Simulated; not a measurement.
Born–Oppenheimer molecular dynamics of C$_{2}$H$_{8}$AlF (12 atoms, charge 0, multiplicity 1). It starts at the highest image of a converged band, a first-order saddle point between two minima.

These are results of RKS LDA/6-31G*, not measurements.

```
ensemble                      : NVE (velocity Verlet)
time step                     : 0.5 fs
steps asked                   : 200
starting velocities drawn for : 300 K
seed                          : 8156
```

Frames 0.5 fs apart, positions in Å, forces in eV/Å.

Velocities at 50 fs (Å/ps):

```
Al -1.61 10.64 1.87
C 0.83 -3.51 11.10
H 10.82 20.52 4.53
H 15.11 12.66 24.58
H -15.98 -8.46 -7.24
F -3.10 -5.46 -2.78
C 6.15 -1.68 -7.38
H 12.70 -17.07 4.52
H -21.63 -1.88 -17.91
H -0.85 -26.16 13.89
H -2.29 -42.99 -41.34
H 20.45 -56.67 -23.28
```

```xyz
12
Properties=species:S:1:pos:R:3:forces:R:3 time_fs=50 energy_less_start_eV=-0.586 T=754
Al -0.107 -0.090 0.231 -0.56 -0.11 -0.58
C -0.072 0.010 2.111 0.76 0.14 0.78
H -0.979 -0.336 2.629 0.09 -0.23 0.13
H 0.842 -0.606 2.366 -0.73 0.30 0.27
H 0.141 1.048 2.470 -0.01 -0.35 -0.17
F 1.353 0.138 -0.475 0.78 0.05 -0.36
C -1.607 -0.114 -0.966 -0.45 0.32 0.24
H -2.560 -0.333 -0.443 0.10 -0.04 -0.03
H -1.644 0.983 -1.187 -0.15 -0.27 -0.31
H -1.592 -0.684 -1.910 0.20 0.13 0.02
H 0.661 -3.584 -0.526 0.00 0.04 0.06
H 0.818 -3.569 0.227 -0.02 0.02 -0.05
12
Properties=species:S:1:pos:R:3:forces:R:3 time_fs=50.5 energy_less_start_eV=-0.584 T=752
Al -0.108 -0.085 0.232 -0.55 -0.14 -0.51
C -0.072 0.008 2.117 1.00 0.07 0.52
H -0.974 -0.326 2.631 -0.16 -0.38 0.27
H 0.849 -0.599 2.379 -0.81 0.31 0.23
H 0.133 1.043 2.466 0.05 -0.13 -0.10
F 1.351 0.136 -0.476 0.81 0.06 -0.36
C -1.604 -0.115 -0.970 -0.54 0.37 0.37
H -2.553 -0.342 -0.441 0.12 -0.01 -0.04
H -1.655 0.982 -1.196 -0.14 -0.33 -0.32
H -1.592 -0.697 -1.903 0.22 0.11 -0.08
H 0.660 -3.606 -0.546 0.07 0.04 0.40
H 0.828 -3.598 0.215 -0.09 0.02 -0.38
12
Properties=species:S:1:pos:R:3:forces:R:3 time_fs=51 energy_less_start_eV=-0.576 T=746
Al -0.109 -0.080 0.233 -0.53 -0.18 -0.44
C -0.071 0.007 2.123 1.19 0.00 0.25
H -0.969 -0.317 2.634 -0.39 -0.51 0.41
H 0.853 -0.592 2.392 -0.84 0.30 0.21
H 0.125 1.038 2.462 0.12 0.11 -0.03
F 1.350 0.133 -0.478 0.83 0.07 -0.36
C -1.601 -0.116 -0.973 -0.61 0.42 0.48
H -2.547 -0.351 -0.439 0.13 0.01 -0.05
H -1.666 0.980 -1.206 -0.12 -0.37 -0.32
H -1.592 -0.709 -1.897 0.25 0.09 -0.16
H 0.659 -3.627 -0.566 0.14 0.03 0.66
H 0.838 -3.626 0.203 -0.16 0.02 -0.64
12
Properties=species:S:1:pos:R:3:forces:R:3 time_fs=51.5 energy_less_start_eV=-0.567 T=739
Al -0.110 -0.074 0.234 -0.51 -0.21 -0.38
C -0.070 0.005 2.129 1.29 -0.07 0.00
H -0.964 -0.309 2.638 -0.58 -0.61 0.51
H 0.856 -0.583 2.406 -0.82 0.26 0.19
H 0.117 1.034 2.458 0.18 0.35 0.04
F 1.349 0.130 -0.479 0.84 0.08 -0.35
C -1.598 -0.117 -0.977 -0.68 0.44 0.57
H -2.540 -0.359 -0.436 0.14 0.03 -0.05
H -1.678 0.977 -1.217 -0.11 -0.40 -0.32
H -1.591 -0.722 -1.890 0.27 0.08 -0.23
H 0.658 -3.649 -0.584 0.19 0.03 0.82
H 0.847 -3.654 0.188 -0.21 0.03 -0.81
12
Properties=species:S:1:pos:R:3:forces:R:3 time_fs=52 energy_less_start_eV=-0.561 T=735
Al -0.111 -0.069 0.234 -0.49 -0.25 -0.31
C -0.069 0.003 2.134 1.29 -0.13 -0.21
H -0.962 -0.303 2.644 -0.71 -0.68 0.57
H 0.857 -0.575 2.420 -0.76 0.19 0.19
H 0.110 1.030 2.454 0.23 0.57 0.11
F 1.347 0.127 -0.481 0.85 0.09 -0.34
C -1.596 -0.117 -0.980 -0.72 0.45 0.63
H -2.532 -0.368 -0.435 0.13 0.05 -0.04
H -1.690 0.973 -1.228 -0.09 -0.41 -0.32
H -1.589 -0.734 -1.884 0.29 0.07 -0.28
H 0.658 -3.670 -0.600 0.22 0.02 0.88
H 0.857 -3.682 0.172 -0.23 0.03 -0.87
12
Properties=species:S:1:pos:R:3:forces:R:3 time_fs=52.5 energy_less_start_eV=-0.563 T=736
Al -0.112 -0.064 0.235 -0.46 -0.28 -0.25
C -0.068 0.001 2.140 1.18 -0.17 -0.36
H -0.960 -0.298 2.650 -0.75 -0.71 0.59
H 0.856 -0.565 2.434 -0.65 0.11 0.19
H 0.103 1.027 2.450 0.26 0.75 0.15
F 1.346 0.125 -0.482 0.86 0.10 -0.33
C -1.593 -0.117 -0.983 -0.76 0.43 0.66
H -2.525 -0.376 -0.433 0.11 0.07 -0.04
H -1.702 0.968 -1.241 -0.08 -0.41 -0.32
H -1.587 -0.746 -1.879 0.31 0.07 -0.30
H 0.659 -3.691 -0.614 0.21 0.01 0.83
H 0.865 -3.710 0.154 -0.23 0.04 -0.82
12
Properties=species:S:1:pos:R:3:forces:R:3 time_fs=53 energy_less_start_eV=-0.571 T=743
Al -0.113 -0.059 0.236 -0.42 -0.31 -0.20
C -0.066 -0.001 2.146 0.95 -0.15 -0.46
H -0.961 -0.295 2.658 -0.70 -0.70 0.55
H 0.853 -0.556 2.449 -0.50 0.00 0.21
H 0.097 1.027 2.447 0.28 0.86 0.18
F 1.345 0.122 -0.484 0.86 0.10 -0.32
C -1.591 -0.118 -0.986 -0.78 0.38 0.66
H -2.517 -0.384 -0.431 0.08 0.08 -0.03
H -1.714 0.962 -1.254 -0.07 -0.39 -0.32
H -1.584 -0.758 -1.875 0.33 0.08 -0.29
H 0.659 -3.712 -0.626 0.18 0.00 0.68
H 0.873 -3.738 0.134 -0.20 0.04 -0.67
12
Properties=species:S:1:pos:R:3:forces:R:3 time_fs=53.5 energy_less_start_eV=-0.584 T=752
Al -0.114 -0.053 0.237 -0.38 -0.34 -0.15
C -0.064 -0.002 2.151 0.63 -0.09 -0.49
H -0.963 -0.293 2.668 -0.57 -0.66 0.46
H 0.850 -0.546 2.465 -0.32 -0.11 0.24
H 0.092 1.028 2.444 0.28 0.89 0.19
F 1.345 0.119 -0.486 0.85 0.11 -0.30
C -1.589 -0.118 -0.989 -0.79 0.31 0.64
H -2.508 -0.392 -0.429 0.04 0.09 -0.02
H -1.727 0.956 -1.268 -0.06 -0.35 -0.31
H -1.580 -0.769 -1.871 0.34 0.11 -0.27
H 0.661 -3.733 -0.636 0.12 0.01 0.43
H 0.881 -3.766 0.112 -0.13 0.03 -0.42
12
Properties=species:S:1:pos:R:3:forces:R:3 time_fs=54 energy_less_start_eV=-0.596 T=762
Al -0.115 -0.048 0.237 -0.34 -0.36 -0.10
C -0.062 -0.004 2.157 0.23 0.04 -0.47
H -0.967 -0.293 2.678 -0.38 -0.58 0.33
H 0.845 -0.537 2.481 -0.12 -0.23 0.27
H 0.087 1.032 2.441 0.26 0.83 0.18
F 1.344 0.117 -0.487 0.84 0.11 -0.28
C -1.587 -0.118 -0.992 -0.79 0.23 0.59
H -2.500 -0.400 -0.428 -0.01 0.09 0.00
H -1.739 0.948 -1.283 -0.05 -0.30 -0.31
H -1.576 -0.781 -1.868 0.35 0.14 -0.22
H 0.662 -3.754 -0.646 0.03 0.02 0.11
H 0.888 -3.794 0.089 -0.04 0.02 -0.10
12
Properties=species:S:1:pos:R:3:forces:R:3 time_fs=54.5 energy_less_start_eV=-0.603 T=767
Al -0.116 -0.043 0.238 -0.28 -0.39 -0.06
C -0.060 -0.006 2.162 -0.18 0.21 -0.42
H -0.972 -0.295 2.689 -0.15 -0.49 0.18
H 0.840 -0.528 2.498 0.08 -0.34 0.31
H 0.083 1.037 2.439 0.23 0.70 0.16
F 1.343 0.114 -0.489 0.82 0.12 -0.26
C -1.585 -0.119 -0.995 -0.78 0.13 0.54
H -2.492 -0.408 -0.426 -0.05 0.09 0.01
H -1.752 0.940 -1.298 -0.04 -0.25 -0.30
H -1.570 -0.792 -1.865 0.36 0.18 -0.16
H 0.664 -3.776 -0.655 -0.09 0.04 -0.24
H 0.895 -3.822 0.066 0.07 0.00 0.25
12
Properties=species:S:1:pos:R:3:forces:R:3 time_fs=55 energy_less_start_eV=-0.604 T=767
Al -0.117 -0.038 0.239 -0.22 -0.41 -0.02
C -0.058 -0.008 2.167 -0.59 0.42 -0.34
H -0.977 -0.298 2.701 0.09 -0.38 0.02
H 0.836 -0.521 2.515 0.27 -0.44 0.34
H 0.080 1.044 2.438 0.19 0.51 0.12
F 1.343 0.112 -0.491 0.80 0.12 -0.24
C -1.583 -0.119 -0.998 -0.76 0.03 0.47
H -2.484 -0.415 -0.425 -0.10 0.09 0.02
H -1.765 0.930 -1.314 -0.04 -0.20 -0.29
H -1.564 -0.803 -1.863 0.37 0.22 -0.09
H 0.665 -3.796 -0.664 -0.20 0.06 -0.57
H 0.902 -3.850 0.044 0.19 -0.03 0.58
12
Properties=species:S:1:pos:R:3:forces:R:3 time_fs=55.5 energy_less_start_eV=-0.599 T=764
Al -0.119 -0.033 0.239 -0.16 -0.43 0.02
C -0.056 -0.009 2.173 -0.93 0.63 -0.24
H -0.982 -0.301 2.713 0.31 -0.28 -0.13
H 0.832 -0.514 2.534 0.41 -0.50 0.36
H 0.077 1.053 2.436 0.15 0.28 0.08
F 1.342 0.109 -0.493 0.77 0.12 -0.22
C -1.581 -0.119 -1.000 -0.74 -0.07 0.40
H -2.476 -0.422 -0.423 -0.15 0.09 0.02
H -1.778 0.921 -1.331 -0.03 -0.14 -0.27
H -1.557 -0.813 -1.861 0.37 0.26 -0.02
H 0.666 -3.817 -0.675 -0.29 0.09 -0.80
H 0.910 -3.877 0.023 0.27 -0.06 0.81
```

Of the whole run (100 fs, mean temperature of the second half 597 K): The conserved energy stayed within 0.11 meV per atom of its start (net change 0.092 meV per atom), so the integration is sound. The kinetic energy rose, since the run started high on the potential surface and went downhill. It ends in pieces (C2H6AlF + H2), so much of that is their flight and rotation, not heat. A run of 0.1 ps of so small a system gives no equilibrium averages. The orbitals stay closed-shell, which can raise the energy where a bond breaks towards radicals; this wasn't checked here.

Time of the run: 5.6 min on 1 thread of Arm Neoverse V2 (shared host), peak memory 0.11 GiB.
